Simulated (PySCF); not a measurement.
Two species compared at the same levels of theory.

First species: Cu(CO)Me, C2H3CuO (singlet state).
Structure used (PBE0-D3(BJ)/def2-SVP), in Å, numbered top down from 1:
```
atom  x, y, z in Å
Cu1    0.0050   -0.0016    0.5849
C2     0.0154   -0.0015    2.4246
O3     0.0111    0.0047    3.5548
C4    -0.0075    0.0002   -1.3351
H5    -1.0336   -0.0245   -1.7414
H6     0.5254   -0.8768   -1.7424
H7     0.4841    0.8995   -1.7454
```

Second species: C2H7ClGe3.
SMILES: `[C](#C)[GeH2][GeH2][GeH2][Cl]`

Levels: wB97X-D/def2-SVPD for dipole moment, HOMO energy, LUMO energy, HOMO–LUMO gap, static isotropic polarisability and electronic spatial extent ⟨r²⟩ about the centre of nuclear charge; TDDFT wB97X-D/def2-SVPD for lowest singlet excitation; TDA wB97X-D/def2-SVPD for lowest triplet excitation (Tamm–Dancoff); ΔSCF wB97X-D/def2-SVPD for vertical ionisation energy; PBE0-D3(BJ)/def2-SVP for rotational constant A and rotational constant C. Geometries: PBE0-D3(BJ)/def2-SVP. All species are isolated and taken at one optimised geometry, non-relativistic unless stated; the electronic structure was computed with PySCF and density fitting.

The conformers computed, where there is a choice (atom-mapped SMILES and torsion angles):
- `[CH:1]#[C:2][GeH2:3][GeH2:4][GeH2:5][Cl:6]`: C2–Ge3–Ge4–Ge5 55°, Ge3–Ge4–Ge5–Cl6 -61°

Problem. Which of the two has the higher HOMO energy, and by how much?

Solution. The first: -8.36 eV against -9.37 eV, a difference of 1.01 eV.

Problem. Which of the two has the higher S1 energy, and by how much?

Solution. The second: 6.00 eV against 3.43 eV, a difference of 2.57 eV.

Problem. Which has the higher T1 energy?

Solution. The second: 5.00 eV against 3.23 eV, a difference of 1.77 eV.

Problem. Which of the two has the higher vertical ionisation energy, and by how much?

Solution. The second: 9.47 eV against 8.65 eV, a difference of 0.82 eV.

Problem. Which of the two has the higher HOMO–LUMO gap, and by how much?

Solution. The second: 10.24 eV against 7.88 eV, a difference of 2.36 eV.

Problem. Which of the two has the higher static isotropic polarisability, and by how much?

Solution. The second: 132.4 au against 52.7 au, a difference of 79.7 au.

Problem. Which has the higher dipole moment?

Solution. The first: 3.23 D against 1.93 D, a difference of 1.30 D.

Problem. Which has the higher ⟨r²⟩?

Solution. The second: 2410 bohr² against 528 bohr², a difference of 1882 bohr².

On the first: The principal polarisabilities are 42.5, 42.5 and 73.3 au; their mean is the isotropic value. In atomic units the dipole is 1.27 e·bohr (1 au = 2.5417 D).

On the second: The ΔSCF ionisation energy exceeds −ε(HOMO) by 0.10 eV with wB97X-D. A dipole of 1.93 D is allowed in C1, and pure rotational transitions are dipole-allowed. Relativistic effects, spin–orbit coupling among them, are left out although an element past zinc is present.

Wall time of the runs with 7 to 13 atoms in the input: PBE0-D3(BJ)/def2-SVP geometry optimisation (2 runs), 24 s to 2.9 min each; TDDFT wB97X-D/def2-SVPD (2 runs), 23 s to 7.7 min each. They ran on one thread (processor not recorded). Each time covers all that its run computed.
